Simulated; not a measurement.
Results of a calculation; reference values are marked as such.
Neutral oganesson, configuration [Rn] 5f14 6d10 7s2 7p5 7d1 (a chosen configuration; the ground configuration is not known).

Code: a radial shooting solver on a logarithmic mesh with Libxc functionals. Model: scalar-relativistic Kohn-Sham, LDA (Slater exchange, Perdew-Wang correlation), spin-polarised, spherical densities, finite nucleus; open shells are filled with parallel spins first (spin-orbit coupling, left out, can overturn this in heavy ions); Fermi nuclear charge, rms radius 6.14 fm (estimated from 0.836 A^(1/3) + 0.57 fm).

Energy parts (hartree):
part                        energy
total                  -54130.8608
kinetic                 75493.5589
electron-nucleus      -147703.7666
Hartree                 18809.8550
exchange-correlation     -730.5081

Orbitals (lengths in bohr, moments of r in powers of bohr):
orbital	occ.	eigenvalue (hartree)	<r^2>
1s up	1	-8177.918	0.0001154
1s down	1	-8177.917	0.0001154
2s up	1	-1712.348	0.001666
2s down	1	-1712.347	0.001666
2p up	3	-1232.435	0.001858
2p down	3	-1232.435	0.001858
3s up	1	-465.5218	0.01099
3s down	1	-465.5214	0.01099
3p up	3	-338.4858	0.01391
3p down	3	-338.4854	0.01391
3d up	5	-269.9268	0.01203
3d down	5	-269.9265	0.01203
4s up	1	-137.2157	0.04902
4s down	1	-137.2153	0.04902
4p up	3	-96.21429	0.06471
4p down	3	-96.21383	0.06471
4d up	5	-70.22139	0.07005
4d down	5	-70.22091	0.07005
4f up	7	-47.18837	0.06243
4f down	7	-47.18791	0.06243
5s up	1	-38.11420	0.1850
5s down	1	-38.11342	0.1850
5p up	3	-24.22519	0.2563
5p down	3	-24.22438	0.2563
5d up	5	-14.54224	0.3241
5d down	5	-14.54128	0.3241
6s up	1	-8.32021	0.7155
6s down	1	-8.31830	0.7155
5f up	7	-5.84956	0.4304
5f down	7	-5.84834	0.4304
6p up	3	-4.27865	1.114
6p down	3	-4.27632	1.113
6d up	5	-1.48607	1.906
6d down	5	-1.48069	1.897
7s up	1	-1.17904	3.534
7s down	1	-1.16545	3.511
7p up	3	-0.39544	7.550
7p down	2	-0.37445	7.540
7d up	1	-0.02842	56.40
7d down	0	-0.01477	83.05

The highest occupied level is 7d up at -0.773 eV. The electron density at the nucleus is 7.147e+07 e/bohr^3 (large components only). The density falls to 0.001 e/bohr^3 at r = 4.87 bohr. Spin moment in Bohr magnetons: 2. The spin density at the nucleus is -65.30 e/bohr^3 (1s -2.99, 2s 1.03, 3s 0.70, 4s 0.10, 5s 0.01, 6s -2.27, 7s -61.87). Summed over all electrons, <r^2> = 141.8 bohr^2, which gives a Langevin (diamagnetic) susceptibility term of -112 x 10^-6 cm^3/mol.

Time and hardware: the calculation behind this took 0.44 s of wall time on one thread (processor not recorded).
